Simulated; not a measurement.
Input file:

```yaml
crystal:
  periodic: [false, false, false]
  atoms:
    - { symbol: B, position_ang: [-0.70502, 1.22466, -0.47631] }
    - { symbol: "N", position_ang: [0.18879, 0.16758, -0.59509] }
    - { symbol: C, position_ang: [0.43182, -0.77184, 0.33337] }
    - { symbol: C, position_ang: [0.64138, -1.61427, 1.15961] }
    - { symbol: H, position_ang: [-0.80347, 1.96278, -1.38031] }
    - { symbol: H, position_ang: [-1.32395, 1.34209, 0.50913] }
    - { symbol: H, position_ang: [0.74167, 0.03548, -1.43395] }
    - { symbol: H, position_ang: [0.82879, -2.34649, 1.88355] }
basis:
  gaussian: { orbitals: def2-SVP }
hamiltonian:
  xc: lda
relax:
  f_tol: 0.015
  max_steps: 40
output:
  orbitals: {}
```

Launched with:

```bash
$ dft run input.yaml --threads 1 --pin off --max-ram 2048MiB --backend cpu --events-out ev --progress --plain --runs-dir out
```

Hardware: 1 thread of Arm Neoverse V1 (shared host).

Task: Roughly how long does this run take, and how much memory?

Result: 7.2 s, with a peak of 0.13 GiB, for 5 ionic steps.
